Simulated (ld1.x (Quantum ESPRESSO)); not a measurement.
Building the TM potential for V (LDA (PZ), scalar-relativistic).

The input file (ld1.x (Quantum ESPRESSO) 7.5):

```
&input
   title='V', zed=23., rel=1, dft='PZ', iswitch=3,
   config='[Ar] 3d3 4s1 4p1',
   nld=3, rlderiv=3.65, eminld=-2.0, emaxld=5.0, deld=0.02
 /
 &inputp
   pseudotype=2, tm=.true., lloc=-2, rcloc=0.90,
   nlcc=.false.,
   file_pseudopw='V.UPF', file_wfcaegen='ae.wfc', file_wfcncgen='nc.wfc', file_beta='beta', file_chi='chi'
 /
3
4S  1  0   1.00   0.00  2.45  2.45  0.0
4P  2  1   1.00   0.00  3.35  3.35  0.0
3D  3  2   3.00   0.00  1.00  1.00  0.0
 &test
   configts(1)='3d3 4s1 4p1'
 /
```

Command:

```bash
ld1.x < V.in > V.out
```

Resulting log (shortened: banner, matrices, multipoles, cross overlaps and the repeated all-electron block are left out):

```
Program LD1 v.7.5
     --------------------------- All-electron run ----------------------------

     V
     scalar relativistic calculation

     atomic number is 23.00
     dft =PZ   lsd =0 sic =0 latt =0  beta=0.20 tr2=1.0E-14
     Exchange-correlation= PZ
                           (   1   1   0   0   0   0   0)
     mesh =1181 r(mesh) = 100.93793 a.u. xmin = -7.00 dx = 0.01250
     1 Ry =  13.60569312 eV, c = 137.03599908

     n l     nl                  e(Ry)          e(Ha)          e(eV)
     1 0     1S 1( 2.00)      -393.4089      -196.7045     -5352.6011
     2 0     2S 1( 2.00)       -44.2796       -22.1398      -602.4541
     2 1     2P 1( 6.00)       -37.0584       -18.5292      -504.2052
     3 0     3S 1( 2.00)        -5.2365        -2.6183       -71.2465
     3 1     3P 1( 6.00)        -3.3348        -1.6674       -45.3728
     3 2     3D 1( 3.00)        -0.4935        -0.2468        -6.7144
     4 0     4S 1( 1.00)        -0.4190        -0.2095        -5.7014
     4 1     4P 1( 1.00)        -0.1617        -0.0808        -2.1998

     final scf error:  4.3E-15 reached in  27 iterations

     Etot =   -1893.865874 Ry,    -946.932937 Ha,  -25767.357893 eV

     Ekin =    1910.399224 Ry,     955.199612 Ha,   25992.305587 eV
     Encl =   -4509.566527 Ry,   -2254.783263 Ha,  -61355.778283 eV
     Eh   =     791.454075 Ry,     395.727038 Ha,   10768.281268 eV
     Exc  =     -86.152646 Ry,     -43.076323 Ha,   -1172.166465 eV

     normalization and overlap integrals

     s(1S/1S) =  1.000000  <r> =   0.0666  <r2> =    0.0060  r(max) =   0.0435
     s(2S/2S) =  1.000000  <r> =   0.3091  <r2> =    0.1129  r(max) =   0.2565
     s(2P/2P) =  1.000000  <r> =   0.2745  <r2> =    0.0929  r(max) =   0.2074
     s(3S/3S) =  1.000000  <r> =   0.9504  <r2> =    1.0435  r(max) =   0.8204
     s(3P/3P) =  1.000000  <r> =   1.0177  <r2> =    1.2229  r(max) =   0.8411
     s(3D/3D) =  1.000000  <r> =   1.4169  <r2> =    2.6905  r(max) =   0.8843
     s(4S/4S) =  1.000000  <r> =   3.2441  <r2> =   12.1521  r(max) =   2.6899
     s(4P/4P) =  1.000000  <r> =   4.4272  <r2> =   23.0409  r(max) =   3.4974

     ------------------------ End of All-electron run ------------------------

     --------------------- Generating NC pseudopotential ---------------------

      Generating local potential from pseudized AE potential:
      Matching radius rcloc =   0.9000
      Enforcing V''(0)=0 (lloc=-2)

      Local pseudo, rcloc= 0.895 Estimated cut-off energy=    38.21 Ry

      Wfc   4S  rcut= 2.434  Using Troullier-Martins method

      Wfc   4P  rcut= 3.369  Using Troullier-Martins method

      Wfc   3D  rcut= 0.990  Using Troullier-Martins method

     ------------------- End of pseudopotential generation -------------------

     Computing logarithmic derivative in   3.65383
     Computing logarithmic derivative in   3.65383
     Computing the partial wave expansion
     R is outside the sphere for l=    0 j= 0.00
     R is outside the sphere for l=    1 j= 0.00
     R is outside the sphere for l=    2 j= 0.00

     ---------------------- Testing the pseudopotential ----------------------

     V
     scalar relativistic calculation

     atomic number is 23.00   valence charge is  5.00
     dft =PZ   lsd =0 sic =0 latt =0  beta=0.20 tr2=1.0E-14
     mesh =1181 r(mesh) = 100.93793 xmin = -7.00 dx = 0.01250

     n l     nl             e AE (Ry)        e PS (Ry)    De AE-PS (Ry)
     3 2     3D   1( 3.00)       -0.49350       -0.49345       -0.00005
     1 0     4S   1( 1.00)       -0.41904       -0.41904        0.00000
     2 1     4P   1( 1.00)       -0.16168       -0.16168        0.00000

     eps = 6.1E-15  iter =  5

     Etot =   -1893.865874 Ry,    -946.932937 Ha,  -25767.357893 eV
     Etotps =   -11.687474 Ry,      -5.843737 Ha,    -159.016180 eV

     Ekin =      26.753982 Ry,      13.376991 Ha,     364.006470 eV
     Encl =     -40.931931 Ry,     -20.465966 Ha,    -556.907296 eV
     Ehrt =      10.535004 Ry,       5.267502 Ha,     143.336038 eV
     Ecxc =      -2.971512 Ry,      -1.485756 Ha,     -40.429478 eV
     Epseu=      -5.073017 Ry,      -2.536508 Ha,     -69.021912 eV

     ---------------------- End of pseudopotential test ----------------------
```

Note: ghost states, extra bound levels that the all-electron valence spectrum of the same l lacks: s at -110.2 eV, p at -20.8 eV. A true bound ghost makes a file unfit for plane-wave use.

Generation and configuration tests took about 1.2 s on one core of a shared server CPU.

Transferability test of the new file with ld1.x, input:

```
&input
   title='V', zed=23., rel=1, dft='PZ', iswitch=2,
   config='[Ar] 3d3 4s1 4p1'
 /
 &test
   file_pseudo='V.UPF', nconf=10,
   configts(1)='3d3 4s1 4p1',
   configts(2)='3d3 4s2 4p0',
   configts(3)='3d3 4s1 4p0',
   configts(4)='3d3 4s0 4p0',
   configts(5)='3d3 4s1.5 4p0',
   configts(6)='3d4 4s1 4p0',
   configts(7)='3d3 4s0 4p1',
   configts(8)='3d1 4s0 4p0',
   configts(9)='3d3 4s1 4p1', lsdts(9)=1,
   configts(10)='3d3 4s2 4p0', lsdts(10)=1
 /
```

```bash
ld1.x < V.test.in > V.test.out
```

Pseudopotential blocks of its output, shortened (energy terms left out; the distinct warnings before each block abridged to one line each):

```
     ---------------------- Testing the pseudopotential ----------------------

     n l     nl             e AE (Ry)        e PS (Ry)    De AE-PS (Ry)
     3 2     3D   1( 3.00)       -0.49350       -0.49345       -0.00005
     1 0     4S   1( 1.00)       -0.41904       -0.41904        0.00000
     2 1     4P   1( 1.00)       -0.16168       -0.16168        0.00000

     eps = 9.1E-15  iter =  4

     Etot =   -1893.865874 Ry,    -946.932937 Ha,  -25767.357893 eV
     Etotps =   -11.687474 Ry,      -5.843737 Ha,    -159.016181 eV

     ---------------------- End of pseudopotential test ----------------------

          ---------------------- Testing the pseudopotential ----------------------

     n l     nl             e AE (Ry)        e PS (Ry)    De AE-PS (Ry)
     3 2     3D   1( 3.00)       -0.39543       -0.39633        0.00090
     1 0     4S   1( 2.00)       -0.35668       -0.35725        0.00057
     2 1     4P   1( 0.00)       -0.11246       -0.11253        0.00007

     eps = 1.0E-15  iter = 11

     Etot =   -1894.116398 Ry,    -947.058199 Ha,  -25770.766454 eV
     Etotps =   -11.938263 Ry,      -5.969131 Ha,    -162.428342 eV
     dEtot_ae =      -0.250525 Ry
     dEtot_ps =      -0.250789 Ry,   Delta E=       0.000265 Ry

     ---------------------- End of pseudopotential test ----------------------

          ---------------------- Testing the pseudopotential ----------------------

     n l     nl             e AE (Ry)        e PS (Ry)    De AE-PS (Ry)
     3 2     3D   1( 3.00)       -0.94936       -0.94514       -0.00421
     1 0     4S   1( 1.00)       -0.82069       -0.82008       -0.00061
     2 1     4P   1( 0.00)       -0.51586       -0.51565       -0.00021

     eps = 7.2E-15  iter =  9

     Etot =   -1893.532739 Ry,    -946.766369 Ha,  -25762.825365 eV
     Etotps =   -11.354342 Ry,      -5.677171 Ha,    -154.483688 eV
     dEtot_ae =       0.333135 Ry
     dEtot_ps =       0.333132 Ry,   Delta E=       0.000003 Ry

     ---------------------- End of pseudopotential test ----------------------

          Warning: n=2, l=1 expected 0 nodes, found 1
     ---------------------- Testing the pseudopotential ----------------------

     n l     nl             e AE (Ry)        e PS (Ry)    De AE-PS (Ry)
     3 2     3D   1( 3.00)       -1.58646       -1.57062       -0.01583  !
     1 0     4S   1( 0.00)       -1.31493       -1.30687       -0.00806  !
     2 1     4P   1( 0.00)       -0.95100       -0.95100        0.00000

     eps = 1.7E-15  iter =  7

     Etot =   -1892.463673 Ry,    -946.231837 Ha,  -25748.279986 eV
     Etotps =   -10.288479 Ry,      -5.144239 Ha,    -139.981882 eV
     dEtot_ae =       1.402200 Ry
     dEtot_ps =       1.398995 Ry,   Delta E=       0.003205 Ry

     ---------------------- End of pseudopotential test ----------------------

          ---------------------- Testing the pseudopotential ----------------------

     n l     nl             e AE (Ry)        e PS (Ry)    De AE-PS (Ry)
     3 2     3D   1( 3.00)       -0.66007       -0.65896       -0.00111
     1 0     4S   1( 1.50)       -0.58122       -0.58154        0.00033
     2 1     4P   1( 0.00)       -0.30525       -0.30543        0.00018

     eps = 7.0E-15  iter =  8

     Etot =   -1893.882671 Ry,    -946.941335 Ha,  -25767.586426 eV
     Etotps =   -11.704269 Ry,      -5.852134 Ha,    -159.244686 eV
     dEtot_ae =      -0.016797 Ry
     dEtot_ps =      -0.016795 Ry,   Delta E=      -0.000002 Ry

     ---------------------- End of pseudopotential test ----------------------

          ---------------------- Testing the pseudopotential ----------------------

     n l     nl             e AE (Ry)        e PS (Ry)    De AE-PS (Ry)
     3 2     3D   1( 4.00)       -0.19306       -0.18855       -0.00452
     1 0     4S   1( 1.00)       -0.29749       -0.30266        0.00517  !
     2 1     4P   1( 0.00)       -0.08375       -0.08637        0.00262

     eps = 4.4E-16  iter = 12

     Etot =   -1894.076606 Ry,    -947.038303 Ha,  -25770.225050 eV
     Etotps =   -11.892248 Ry,      -5.946124 Ha,    -161.802272 eV
     dEtot_ae =      -0.210732 Ry
     dEtot_ps =      -0.204774 Ry,   Delta E=      -0.005958 Ry

     ---------------------- End of pseudopotential test ----------------------

          ---------------------- Testing the pseudopotential ----------------------

     n l     nl             e AE (Ry)        e PS (Ry)    De AE-PS (Ry)
     3 2     3D   1( 3.00)       -1.03469       -1.03077       -0.00391
     1 0     4S   1( 0.00)       -0.87336       -0.87146       -0.00190
     2 1     4P   1( 1.00)       -0.56350       -0.56254       -0.00095

     eps = 4.4E-15  iter =  8

     Etot =   -1893.225740 Ry,    -946.612870 Ha,  -25758.648432 eV
     Etotps =   -11.047996 Ry,      -5.523998 Ha,    -150.315649 eV
     dEtot_ae =       0.640134 Ry
     dEtot_ps =       0.639477 Ry,   Delta E=       0.000656 Ry

     ---------------------- End of pseudopotential test ----------------------

          Warning: n=1, l=0 expected 0 nodes, found 1
     ---------------------- Testing the pseudopotential ----------------------

     n l     nl             e AE (Ry)        e PS (Ry)    De AE-PS (Ry)
     3 2     3D   1( 1.00)       -4.07534       -4.09401        0.01867  !
     1 0     4S   1( 0.00)       -2.85319       -3.48647        0.63328  !
     2 1     4P   1( 0.00)       -2.34067       -2.34067        0.00000

     eps = 5.3E-18  iter =  7

     Etot =   -1886.929929 Ry,    -943.464965 Ha,  -25672.989564 eV
     Etotps =    -4.744923 Ry,      -2.372462 Ha,     -64.557970 eV
     dEtot_ae =       6.935944 Ry
     dEtot_ps =       6.942550 Ry,   Delta E=      -0.006606 Ry

     ---------------------- End of pseudopotential test ----------------------

          ---------------------- Testing the pseudopotential ----------------------

     n l     nl             e AE (Ry)        e PS (Ry)    De AE-PS (Ry)
     3 2     3D   1( 3.00)       -0.54172       -0.59170        0.04998  !
     1 0     4S   1( 1.00)       -0.45546       -0.45377       -0.00169
     2 1     4P   1( 1.00)       -0.18646       -0.18440       -0.00206
     3 2     3D   2( 0.00)       -0.34403       -0.10321       -0.24082  !
     1 0     4S   2( 0.00)       -0.28299       -0.20228       -0.08071  !
     2 1     4P   2( 0.00)       -0.06430       -0.03974       -0.02456  !

     eps = 8.6E-15  iter = 10

     Etot =   -1894.069170 Ry,    -947.034585 Ha,  -25770.123875 eV
     Etotps =   -12.152077 Ry,      -6.076038 Ha,    -165.337428 eV
     dEtot_ae =      -0.203296 Ry
     dEtot_ps =      -0.464603 Ry,   Delta E=       0.261307 Ry

     ---------------------- End of pseudopotential test ----------------------

          ---------------------- Testing the pseudopotential ----------------------

     n l     nl             e AE (Ry)        e PS (Ry)    De AE-PS (Ry)
     3 2     3D   1( 3.00)       -0.45092       -0.50817        0.05725  !
     1 0     4S   1( 1.00)       -0.37587       -0.37935        0.00347
     2 1     4P   1( 0.00)       -0.12153       -0.12324        0.00171
     3 2     3D   2( 0.00)       -0.29191       -0.08757       -0.20434  !
     1 0     4S   2( 1.00)       -0.32800       -0.31195       -0.01605  !
     2 1     4P   2( 0.00)       -0.10093       -0.09501       -0.00592  !

     eps = 7.3E-15  iter = 13

     Etot =   -1894.236068 Ry,    -947.118034 Ha,  -25772.394650 eV
     Etotps =   -12.291708 Ry,      -6.145854 Ha,    -167.237209 eV
     dEtot_ae =      -0.370195 Ry
     dEtot_ps =      -0.604234 Ry,   Delta E=       0.234040 Ry

     ---------------------- End of pseudopotential test ----------------------
```
